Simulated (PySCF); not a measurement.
From one molecule to another.

First species: C4H3Cl3O2.
Atom-mapped SMILES: `[CH2:1]=[C:2]([C:3](=[O:4])[OH:5])[C:6]([Cl:7])([Cl:8])[Cl:9]` (hydrogens: H10, H11 on C1; H12 on O5)

Second species: CH10P2SSi2.
Bonds: C1–S2, S2–Si3, Si3–P4, P4–Si5, Si5–P6. Hydrogens: H7, H8, H9 on C1; H10, H11 on Si3; H12 on P4; H13, H14 on Si5; H15, H16 on P6.

Levels: B3LYP/def2-SVPD for dipole moment, HOMO energy, LUMO energy, HOMO–LUMO gap, static isotropic polarisability and electronic spatial extent ⟨r²⟩ about the centre of nuclear charge; TDDFT B3LYP/def2-SVPD for lowest singlet excitation; TDA B3LYP/def2-SVPD for lowest triplet excitation (Tamm–Dancoff); GFN2-xTB for rotational constant A and rotational constant C. Geometries: GFN2-xTB. Each structure is a single optimised conformer of the isolated species, non-relativistic unless stated. Electronic properties by PySCF.

The conformers computed, where there is a choice (atom-mapped SMILES and torsion angles):
- `[CH2:1]=[C:2]([C:3](=[O:4])[OH:5])[C:6]([Cl:7])([Cl:8])[Cl:9]`: C1–C2–C3–O4 180°, C1–C2–C6–Cl7 120°, H–O5–C3–C2 180°
- `[CH3:1][S:2][SiH2:3][PH:4][SiH2:5][PH2:6]`: C1–S2–Si3–P4 21°, S2–Si3–P4–Si5 -170°, Si3–P4–Si5–P6 -53°, H–P6–Si5–P4 -61°, H–P6–Si5–P4 -155°

| property | column X | column Y |
| --- | --- | --- |
| dipole moment | 1.99 D | 3.36 D |
| HOMO energy | -6.57 eV | -8.16 eV |
| LUMO energy | -0.65 eV | -2.37 eV |
| HOMO–LUMO gap | 5.92 eV | 5.79 eV |
| lowest singlet excitation | 4.90 eV | 4.52 eV |
| lowest triplet excitation (Tamm–Dancoff) | 4.63 eV | 3.89 eV |
| static isotropic polarisability | 145.6 au | 96.6 au |
| electronic spatial extent ⟨r²⟩ about the centre of nuclear charge | 2307 bohr² | 1671 bohr² |
| rotational constant A | 2.614 GHz | 1.378 GHz |
| rotational constant C | 0.472 GHz | 0.741 GHz |

(1) Which column belongs to which species?

(2) How does each property change from the first species to the second?

Answers

(1) Column X is the second species and column Y the first. The first has 12 atoms and 94 electrons, the second 16 and 90.

(2) dipole moment -1.37 D; HOMO energy +1.59 eV; LUMO energy +1.72 eV; HOMO–LUMO gap +0.13 eV; lowest singlet excitation +0.38 eV; lowest triplet excitation (Tamm–Dancoff) +0.74 eV; static isotropic polarisability +49.0 au; electronic spatial extent ⟨r²⟩ about the centre of nuclear charge +636 bohr²; rotational constant A +1.236 GHz; rotational constant C -0.269 GHz.

On the first: The principal polarisabilities are 82.5, 99.5 and 107.7 au; their mean is the isotropic value. No computed singlet falls in the visible range (750 to 380 nm, 1.65 to 3.26 eV); S1 lies 1.26 eV above its blue end.

On the second: The principal polarisabilities are 112.3, 139.3 and 185.3 au; their mean is the isotropic value. The vertical singlet–triplet gap S1 − T1 is 0.27 eV (TDDFT singlet less Tamm–Dancoff triplet; S1: HOMO→LUMO+1, weight 0.69; T1: HOMO→LUMO+1, weight 0.76).

Of two timed runs behind this (TDDFT B3LYP/def2-SVPD; inputs of 12 to 16 atoms), the shorter took 53 s of wall time and the longer 76 s, on one thread of Arm Neoverse N1 or Arm Neoverse V1. The hosts were shared, so the times are rough.
